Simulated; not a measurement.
`CC[SiH]1CO1` → `C=CCO[SiH3]`  (isomerisation)

Computed with an electronic-structure code on PBE0-D4/def2-TZVP structures; ΔE is electronic, products minus reactants. CCSD(T)/CBS is the MP2 limit (def2-TZVPP, def2-QZVPP) plus CCSD(T) − MP2 in def2-TZVPP, frozen cores. DFT in def2-TZVPP. One conformer a species, not always the lowest.

```csv
level,ΔE (kJ/mol)
CAM-B3LYP-D4,-18.9
SCS-MP2/def2-QZVPP,-14.5
```

(1) What does CCSD(T)/CBS give? (Best estimate.)

Largest T1 diagnostic among the species: 0.012.

Results:

(1) Computed: -12.0 kJ/mol. The listed levels differ from it by -6.9, -2.5 kJ/mol.

From r2SCAN to r2SCAN0 (25 % exact exchange), in def2-TZVPP and without D4, ΔE moves by −3.2 kJ/mol. In def2-TZVPP, CCSD(T) changes the Hartree–Fock value by +43.2 kJ/mol (the triples alone add +4.1 kJ/mol) and MP2 changes it by +54.2 kJ/mol.

CCSD(T)/CBS has its own doubt, a few kJ/mol and more with outer-core shells, so smaller differences from it don't rank the levels.

Wall times of runs on species here (13 atoms): PBE0-D4/def2-TZVPP single point (2 runs), 3.2 s each; CCSD(T)/def2-TZVPP single point (2 runs), 3.6 to 3.9 min each. They ran on 4 threads of Arm Neoverse V1 (where recorded). Some hosts were shared, and the program was a development build.
